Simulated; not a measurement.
Reaction (ligand exchange at the Sn–N bond): `[NH2][SnH3]` + `CSS` → `CS[S][SnH3]` + NH₃

Isolated molecules relaxed with PBE0-D4/def2-TZVP; ΔE leaves out vibrations. CCSD(T)/CBS adds triple-zeta CCSD(T) − MP2 to the extrapolated MP2 energy (def2 sets, frozen cores). This one scheme is used for every species. Functionals use def2-TZVPP. HSE06 is defined as in plane-wave codes. def2 core potentials past Kr. For Sn outer-core shells are correlated without core-valence functions, which leaves a few kJ/mol of doubt a bond. Each species was taken in one conformer, which may not be the lowest.

Task: Is it downhill or uphill in electronic energy at CCSD(T)/CBS, and by how much? (Estimate.)

Result: The calculation gave: Downhill: ΔE = -76.7 kJ/mol.

Task: What do these levels give: ωB97X-V, B2PLYP, HSE06, MP2/def2-TZVPP, CCSD/def2-TZVPP, CCSD/CBS(def2)? (Best estimate.)

Result: Computed: ωB97X-V -69.3, B2PLYP -69.6, HSE06 -73.9, MP2/def2-TZVPP -75.4, CCSD/def2-TZVPP -67.9, CCSD/CBS(def2) -74.5 kJ/mol.

Largest T1 diagnostic among the species: 0.013.

In def2-TZVPP, CCSD(T) changes the Hartree–Fock value by −4.8 kJ/mol (the triples alone add −2.2 kJ/mol) and MP2 changes it by −10.1 kJ/mol. Leaving LDA and LC-ωPBE aside and taking each functional with its dispersion term where it has one, the values, not all of them listed here, spread over 9.8 kJ/mol, from HSE06-D4 to CAM-B3LYP-D4. At CCSD(T), def2-SVP lies +3.6 kJ/mol from the extrapolated value and def2-TZVPP +6.6 kJ/mol.

Wall times of runs on species here (4 to 10 atoms): CCSD(T)/def2-SVP single point (4 runs), 0.51 to 5.5 s each; CAM-B3LYP-D4/def2-TZVPP single point (4 runs), 0.56 to 3.9 s each; wB97X-V/def2-TZVPP single point (4 runs), 1.9 to 8.5 s each; PBE0-D4/def2-TZVP vibrational analysis (4 runs), 7.5 s to 2.7 min each. They ran on 2 to 4 threads of AMD EPYC 7R13 or Intel Xeon Platinum 8259CL (where recorded). Some hosts were shared with other jobs. The program was a development build.
